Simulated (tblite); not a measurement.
C₅H₁₀FO (doublet state).
Cartesian coordinates in Å at the GFN2-xTB level; atoms count from 1:
```
atom  x, y, z in Å
C1     2.3501    0.6307    0.4929
C2     0.9022    0.6223    0.0245
C3     0.1713   -0.6612    0.4807
C4    -1.2423   -0.7043    0.0308
O5    -1.5438   -1.0325   -1.2693
C6    -2.3369   -0.0676    0.7826
F7    -2.2183    1.3383    0.8209
H8     2.4009    0.5838    1.5785
H9     2.8483    1.5397    0.1650
H10    2.8919   -0.2222    0.0880
H11    0.8667    0.6894   -1.0654
H12    0.3748    1.4868    0.4283
H13    0.7161   -1.5285    0.0901
H14    0.1999   -0.7053    1.5708
H15   -0.7442   -1.3235   -1.7220
H16   -3.2992   -0.2676    0.3066
H17   -2.3446   -0.3663    1.8365
```

Computed with GFN2-xTB (tblite): harmonic, unscaled wavenumbers at the GFN2-xTB geometry, gas phase. Errors from tens to a few hundred cm⁻¹ against measured bands are possible. One conformer, not necessarily the lowest. Open shells enter through the occupations alone, without spin polarisation, and single modes of such species can be off by tens of per cent.

Harmonic wavenumbers (cm⁻¹): 54.6, 67.4, 86.8, 119.0, 228.4, 251.2, 311.2, 339.5, 347.9, 466.5, 518.0, 782.6, 817.2, 843.0, 892.1, 919.1, 942.8, 1078.2, 1080.2, 1092.4, 1113.0, 1192.2, 1221.1, 1268.7, 1274.1, 1284.3, 1337.9, 1341.9, 1359.8, 1411.5, 1415.0, 1471.8, 1492.0, 1501.7, 1504.4, 2918.5, 2924.4, 2969.9, 2982.8, 2986.3, 3007.7, 3026.1, 3035.5, 3041.7, 3534.5.

A = 3590, B = 1565, C = 1242 MHz; mass 105.072 u (most abundant isotopes); point group C1, symmetry number 1; spin multiplicity 2.

Task: What is the zero-point energy?

Result: ½Σν̃ = 30927 cm⁻¹ = 369.97 kJ/mol.

Task: Give the ideal-gas entropy at 273.15 K and 1 bar in the rigid-rotor, harmonic-oscillator model (classical rotation).

Result: Translation 165.09, rotation 116.99, vibration 100.01, spin (R ln 2) 5.76: S = 387.9 J/(mol K).

Task: And Cp and H(273.15 K) − H(0)?

Result: Cp = 129.39 J/(mol K), of which vibrations give 96.13 (their classical limit is 45 R = 374.2); H(273.15 K) − H(0) = 23.12 kJ/mol without the zero-point energy, 14.03 from vibrations.

Task: What must be added to the electronic energy to get the Gibbs energy at 273.15 K and 1 bar?

Result: ZPE + [H(273.15 K) − H(0)] − T·S = 369.97 + 23.12 − 105.94 = 287.15 kJ/mol.

Task: Blend soft modes into free rotors: weight 1/[1 + (100 cm⁻¹/ν̃)⁴] for the oscillator and the rest for a rotor with moment μB/(μ + B), μ = h/(8π²ν), B = 10⁻⁴⁴ kg m². What vibrational entropy results?

Result: 90.56 J/(mol K) in place of 100.01, which changes −T·S at 273.15 K by +2.58 kJ/mol.

Hindered rotation and anharmonicity are outside this model. Other conformers, if any are populated, would add a mixing term that is left out. The structure is chiral; the term R ln 2 for an equal mix with its mirror image is left out.

The GFN2-xTB harmonic vibrations run behind this (17 atoms in its input) took 0.43 s (wall time) on one thread of Arm Neoverse V1. The host was shared with other jobs, which can slow a run.
